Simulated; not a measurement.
Values are calculated unless marked as measured or tabulated.
Pu+, configuration [Rn] 5f4 7s1 7p2 (not the ground configuration). Level of theory: Dirac Kohn-Sham, PBE, spin-unpolarised, spherical densities, finite nucleus; open shells are shared between the two j in proportion to 2j + 1; Fermi nuclear charge, rms radius 5.8948 fm (a radial shooting solver on a logarithmic mesh with Libxc functionals).

Normalised radial functions P(r) = r R(r) (large component), r in bohr:

```
   r/bohr * 5f7/2 (the largest magnitude, 0.944, reaches the edge; | marks zero)
 0.001404                             *
 0.001949                             *
 0.002684                             *
 0.003697                             *
 0.005132                             *
 0.007067                             *
 0.009733                             *
  0.01351                             *
  0.01861                             *
  0.02583                             *
  0.03557                             *
  0.04898                             |*
    0.068                             | *
  0.09364                             |   *
    0.129                             |       *
    0.179                             |           *
   0.2465                             |             *
   0.3422                             |       *
   0.4713                        *    |
    0.649          *                  |
    0.901  *                          |
    1.241    *                        |
    1.722            *                |
    2.372                    *        |
    3.267                          *  |
    4.535                            *|
    6.245                             *
      8.6                             *
    11.94                             *
```

5f7/2: eigenvalue -19.924 eV, 1 radial node at r = 0.421 bohr, <r> = 1.26 bohr, 90 % of the charge inside 1.99 bohr.

Timing: the calculation behind this took 0.32 s of wall time on one thread (processor not recorded).
